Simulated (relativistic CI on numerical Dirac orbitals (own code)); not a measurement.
## Sensitivity of the levels of Cn³⁹⁺ to α and to the nuclear radius

Computed by Dirac-Coulomb-Breit CI, KLI orbitals optimised for each configuration, derivatives by finite differences, unscaled Slater integrals, QED left out (own radial code, finite nucleus).

Configuration list (outside the closed core [Kr] 4d10 4f14): 5s2 5p6 5d5, 5s2 5p6 5d4 5f, 5s2 5p4 5d7, 5s2 5p6 5d4 6s, 5s 5p6 5d6, 5s2 5p6 5d3 6s2, 5p6 5d7, 5p6 5d5 6s2. Levels of other configurations are missing.

With x = (α/α₀)² − 1 an excitation energy changes as ω = ω₀ + qx; K = 2q/ω₀ is the relative enhancement. Terms are leading LS components, so labels can repeat. The field-shift factor is F = δν/δ⟨r²⟩ for the transition from the lowest level.

Lowest level 5s2 5p6 5d5 2D_5/2.

```tsv
Level	ω₀ (cm⁻¹)	q (cm⁻¹)	K	F (GHz/fm²)
5s2 5p6 5d5 6S_5/2	280102	322600	2.3	125
5s2 5p6 5d5 4G_7/2	313061	320100	2.04	126
5s2 5p6 5d5 4D_3/2	315313	321600	2.04	123
5s2 5p6 5d5 2H_11/2	322125	318400	1.98	130
5s2 5p6 5d5 2G_9/2	334612	321200	1.92	128
5s2 5p6 5d5 2D_5/2	342947	323100	1.88	130
5s2 5p6 5d5 2S_1/2	353474	329800	1.87	129
5s2 5p6 5d5 2F_7/2	354602	321700	1.81	125
5s2 5p6 5d5 2D_3/2	401314	329500	1.64	136
5s2 5p6 5d5 6S_5/2	587394	642300	2.19	245
5s2 5p6 5d5 4D_7/2	614592	643700	2.09	248
5s2 5p6 5d5 4G_11/2	621005	641400	2.07	253
5s2 5p6 5d5 4G_9/2	623846	642400	2.06	250
```

At this charge energies of transitions that change n are usually good to better than 1 %, and those within a shell (Δn = 0) to a few per cent. Terms inside the open d or f shell come out 10 to 20 % too wide with unscaled integrals.
